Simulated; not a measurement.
Reactions of Cl$_{3}$H$_{2}$NTi, SMILES `[NH2][Ti]([Cl])([Cl])[Cl]`.

Computed with an electronic-structure code on PBE0-D4/def2-TZVP structures; ΔE is electronic, products minus reactants. CCSD(T)/CBS adds triple-zeta CCSD(T) − MP2 to the extrapolated MP2 energy (def2 sets, frozen cores). This one scheme is used for every species. Functionals use def2-TZVPP. Elements past krypton have def2 core potentials. For Ge, I, Ti, V outer-core shells are correlated without core-valence functions, which leaves a few kJ/mol of doubt a bond. Scalar relativity is left out up to krypton. Each species was taken in one conformer, which may not be the lowest.

```
                                                                                                           reaction  ωB97X-V (eV)  PBE-D4 (eV)  CCSD(T)/CBS(def2) (eV)
                        `[NH2][Ti]([Cl])([Cl])[Cl]` + `[OH][Ge][SH]` → `[SH][Ti]([Cl])([Cl])[Cl]` + `[NH2][Ge][OH]`          0.28         0.25                    0.21
                              `[NH2][Ti]([Cl])([Cl])[Cl]` + `CBS[SiH2]C` → `C[SiH2][S][Ti]([Cl])([Cl])[Cl]` + `CBN`         -0.76        -0.90                   -0.89
`[NH2][Ti]([Cl])([Cl])[Cl]` + `[NH2][V](=[O])([OH])[OH]` → `[NH2][Ti]([NH2])([Cl])[Cl]` + `[O]=[V]([OH])([OH])[Cl]`         -0.17        -0.14                   -0.14
                                                `[NH2][Ti]([Cl])([Cl])[Cl]` + H–F → `[F][Ti]([Cl])([Cl])[Cl]` + NH₃         -0.97        -0.97                   -0.77
                                           `[NH2][Ti]([Cl])([Cl])[Cl]` + `CCO` → `[OH][Ti]([Cl])([Cl])[Cl]` + `CCN`         -0.65        -0.65                   -0.60
                                                 `[NH2][Ti]([Cl])([Cl])[Cl]` + HI → `[Cl][Ti]([Cl])([Cl])[I]` + NH₃         -0.51        -0.72                   -0.71
                                             `[NH2][Ti]([Cl])([Cl])[Cl]` + CH₃OH → `C[O][Ti]([Cl])([Cl])[Cl]` + NH₃         -0.83        -0.85                   -0.81
```

Largest T1 diagnostic: 0.033, for `[NH2][V](=[O])([OH])[OH]`, so its coupled-cluster energy is less sure.

Wall times of runs on species here (2 to 14 atoms): PBE-D4/def2-TZVPP single point (20 runs), 0.2 to 6.5 s each on 2 to 8 threads, plus one NVIDIA H100 GPU for one of the runs; PBE0-D4/def2-TZVP vibrational analysis (20 runs), 1.2 s to 4.5 min each on 2 to 8 threads, plus one NVIDIA H100 GPU for one of the runs. They ran on various AMD EPYC, Arm Neoverse and Intel Xeon processors (where recorded). Some hosts and some GPUs were shared, and the program was a development build.
